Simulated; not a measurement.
One change: `C[Si](F)(F)F` becomes `F[Si](F)(F)[SeH]`.

PBE0-D4/def2-TZVP geometries, multiplicity 1. Each molecule was computed in one conformer, which needn't be the lowest.

Scalar relativity is left out up to krypton.

```
                                        property  `C[Si](F)(F)F`
           HOMO energy (ωB97M-V/def2-TZVPP) / eV          -12.74
             HOMO–LUMO gap (PBE/def2-TZVPP) / eV            8.92
               HOMO energy (PBE/def2-TZVPP) / eV           -8.87
            HOMO–LUMO gap (PBE0/def2-TZVPP) / eV           11.32
  size of the dipole moment (PBE/def2-TZVPP) / D            2.30
size of the dipole moment (B3LYP/def2-TZVPP) / D            2.37
```

Question: Give the same properties after the change, and the shifts. (Best estimate.)

Answer: Computed: 
```tsv
property	`F[Si](F)(F)[SeH]`	shift
HOMO energy (ωB97M-V/def2-TZVPP) / eV	-10.18	2.56
HOMO–LUMO gap (PBE/def2-TZVPP) / eV	5.41	-3.51
HOMO energy (PBE/def2-TZVPP) / eV	-6.77	2.10
HOMO–LUMO gap (PBE0/def2-TZVPP) / eV	7.54	-3.78
size of the dipole moment (PBE/def2-TZVPP) / D	1.49	-0.81
size of the dipole moment (B3LYP/def2-TZVPP) / D	1.57	-0.80
```

With PBE0 the HOMO rises by 2.42 eV and the LUMO falls by 1.36 eV, so the gap narrows by about 3.78 eV. PBE moves the HOMO by 2.10 eV and ωB97M-V by 2.56 eV. The zero-point energy changes by -74.7 kJ/mol with -6 modes. Dipoles are sizes alone; their direction can turn.

B3LYP here is the variant with VWN-RPA as its local correlation; programs differ in this.

Spin–orbit coupling is left out; it splits and shifts lone-pair levels of the heavy atoms by tenths of an eV.

Positive LUMOs are unbound, so they and the gaps depend on the basis.

Wall times of runs on species here (6 to 8 atoms): PBE0-D4/def2-TZVPP single point (2 runs), 1.9 s each; B97M-V/def2-TZVPP single point (2 runs), 4.7 to 5.5 s each; wB97M-V/def2-TZVPP single point (2 runs), 6.5 to 8 s each; PBE0-D4/def2-TZVP relaxation (2 runs), 15 to 17 s each; PBE0-D4/def2-TZVP vibrational analysis (2 runs), 66 to 71 s each. They ran on 2 to 4 threads of Arm Neoverse V2 (where recorded). Some hosts were shared with other jobs. The program was a development build.
